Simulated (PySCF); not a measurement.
Atoms are numbered as in `[CH:1]#[C:2][Si@H:3]([O:4][CH3:5])[n:6]1[cH:7][cH:8][n:9][cH:10]1`. Each H is labelled by its parent atom.

All values are calculated (PySCF): PBE0/pcSseg-1 with gauge-including orbitals, structure optimised with PBE0-D3(BJ)/def2-SVP. Single conformer, relativity neglected, equivalent nuclei averaged, no solvent.

References, each an isolated molecule treated in the same way: $^{13}$C (σ = 184.41 ppm) against TMS.

Problem. Do the $^{13}$C shifts follow the atomic charges (in e)? Tabulate both.

Solution. 
```
atoms  hybridisation  δ (ppm)  σ para (ppm)  Hirshfeld    IAO  Mulliken  ESP-fitted
  C10            sp2    142.9          -209      +0.04  +0.04     +0.29       +0.21
   C8            sp2    138.2          -214      -0.04  -0.09     -0.00       +0.26
   C7            sp2    123.8          -191      -0.04  -0.13     +0.09       -0.51
   C1             sp    105.7          -184      -0.06  -0.15     -0.17       -0.35
   C2             sp     82.9          -161      -0.16  -0.37     -0.23       -0.12
   C5            sp3     52.4          -108      -0.03  -0.19     -0.02       -0.10
```

Correlation coefficients of δ with charge over these carbons: Hirshfeld +0.47, IAO +0.70, Mulliken +0.58, ESP-fitted +0.31; with the paramagnetic shielding -0.98. With so few points, grouped by hybridisation, these coefficients are fragile. Charge is one influence among several: hybridisation and low-lying excitations act through the paramagnetic term.

Shifts are as computed. Against solution values, carbons near 30 ppm lie about +2 ppm off and those near 130 ppm about +5 ppm. Of 1309 compounds with measured shifts, 239 miss one by over three times the rms of a fit or turn the order of signals round; such compounds aren't used in these exercises.

The PBE0/pcSseg-1 NMR shielding run behind this (18 atoms in its input) took 82 s on one thread of Intel Xeon at 2.7 GHz, with a peak memory of 1 GiB. The host was shared with other jobs.
